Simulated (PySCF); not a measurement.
Magnetic shielding above rings: a mixed set.

NICS = −σ at a ghost point: NICS(0) at the centroid of the ring atoms, NICS(1) 1 Å to either side along the normal of their mean plane, zz for the tensor component along that normal. Level: GIAO PBE0/pcSseg-1 (PySCF, non-relativistic, gas phase) on the PBE0-D3(BJ)/def2-SVP geometries, one conformer each. Atom numbers follow the mapped SMILES.

Question: Order these rings by mean NICS(1)zz, lowest (most negative) first (ppm).
A. ring C4–C5–C6–O7–B8–O9 in `[CH2:1]=[C:2]([CH3:3])[C@H:4]1[CH2:5][CH2:6][O:7][BH:8][O:9]1`
B. ring B4–N5–B6–N7–B8–N9 in `[CH3:1][N:2]([CH3:3])[B:4]1[NH:5][BH:6][NH:7][BH:8][NH:9]1`
C. ring C3–C4–C5 in `[CH:1]#[C:2][c:3]1[cH+:4][c:5]1[F:6]` (charge +1)
D. ring N4–B5–N6–B7–N8–B9 in `[CH3:1][B:2]([CH3:3])[N:4]1[BH:5][NH:6][BH:7][NH:8][BH:9]1`
E. ring C4–N5–N6–N7–C8 in `[cH:1]1[cH:2][cH:3][c:4]2[nH:5][n:6][n:7][c:8]2[cH:9]1`

Answer: E (-34.9), C (-17.7), D (-3.9), B (-2.4), A (1.4).

```csv
SMILES,ring,NICS(0),NICS(1),NICS(1)zz,HOMA,rms pucker (Å),ring atoms with four or more neighbours
c1ccc2[nH]nnc2c1,5-membered ring with 3 N; formal bonds all aromatic,-13.5,-13.8,-34.9,0.88,0.00,0
C#Cc1[cH+]c1F,3-membered carbocycle; bonds drawn aromatic by RDKit's count,-28.0,-11.0,-17.7,0.87,0.00,0
CB(C)N1BNBNB1,6-membered ring with 3 B and 3 N; formal bonds all single,-1.6,-3.0,-3.9,–,0.01,0
CN(C)B1NBNBN1,6-membered ring with 3 B and 3 N; formal bonds all single,-2.5,-2.6,-2.4,–,0.00,0
C=C(C)[C@H]1CCOBO1,6-membered ring with B and 2 O; formal bonds all single,-1.5,-1.5,1.4,–,0.19,3
```

NICS(0) gives another order. The isotropic NICS(1) gives the same order. HOMA uses Krygowski's 1993 parameters; it is left out where a ring has a four-coordinate atom, a triple bond, no multiple bond or a kind of bond without parameters. NICS(1) and NICS(1)zz are means over the two faces.

Time and hardware: 5 timed runs behind this (PBE0/pcSseg-1 NMR shielding; inputs of 8 to 20 atoms) needed 12 s to 1.9 min of wall time each (median 27 s), on one thread of various AMD EPYC, Arm Neoverse and Intel Xeon processors (where recorded). Some machines were shared with other jobs.
